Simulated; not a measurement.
Reaction (redistribution): `BC(=C)O[SiH2]F` + `C[SiH](C)[GeH3]` → `C[SiH](C)[SiH2]F` + `BC(=C)[O][GeH3]`

Gas-phase electronic energies from the program, PBE0-D4/def2-TZVP geometries. CCSD(T)/CBS is the MP2 limit (def2-TZVPP, def2-QZVPP) plus CCSD(T) − MP2 in def2-TZVPP, frozen cores. Functionals use def2-TZVPP. B3LYP here is the variant with VWN-RPA as its local correlation; programs differ in this. For Ge outer-core shells are correlated without core-valence functions, which leaves a few kJ/mol of doubt a bond. Scalar relativity is left out up to krypton. Each species was taken in one conformer, which may not be the lowest.

| level | ΔE (kJ/mol) | difference from CCSD(T)/CBS |
| --- | --- | --- |
| PBE-D4 | 95.7 | -13.5 |
| r2SCAN-D4 | 106.5 | -2.7 |
| PBE0-D4 | 102.4 | -6.8 |
| B3LYP-D4 | 104.4 | -4.8 |
| ωB97X-V | 101.5 | -7.7 |
| ωB97M-V | 109.6 | 0.4 |
| B2PLYP | 105.8 | -3.4 |
| PBE | 95.7 | -13.5 |
| r2SCAN | 106.6 | -2.6 |
| PBE0 | 102.4 | -6.8 |
| B3LYP | 104.4 | -4.8 |
| HF/def2-TZVPP | 110.2 | 1.0 |
| MP2/def2-TZVPP | 109.4 | 0.2 |
| SCS-MP2/def2-TZVPP | 106.0 | -3.2 |
| CCSD/def2-TZVPP | 108.3 | -0.9 |
| CCSD(T)/def2-TZVPP | 106.0 | -3.2 |
| HF/def2-QZVPP | 110.6 | 1.4 |
| MP2/def2-QZVPP | 111.4 | 2.2 |
| SCS-MP2/def2-QZVPP | 107.5 | -1.7 |
| HF/CBS(def2) | 110.7 | 1.5 |
| MP2/CBS(def2) | 112.6 | 3.4 |
| CCSD/CBS(def2) | 111.5 | 2.3 |
| CCSD(T)/CBS | 109.2 | 0 |

Largest T1 diagnostic among the species: 0.013.

From PBE to PBE0 (25 % exact exchange), in def2-TZVPP and without D4, ΔE moves by +6.7 kJ/mol.

CCSD(T)/CBS has its own doubt, a few kJ/mol and more with outer-core shells, so smaller differences from it don't rank the levels.

Wall times of runs on species here (12 to 14 atoms): PBE-D4/def2-TZVPP single point (4 runs), 2.5 to 5.5 s each on 2 to 4 threads, plus one NVIDIA H100 GPU for one of the runs; PBE0-D4/def2-TZVP vibrational analysis, 6.3 min on 4 threads. They ran on various AMD EPYC, Arm Neoverse and Intel Xeon processors. The hosts and some GPUs were shared with other jobs. The program was a development build.
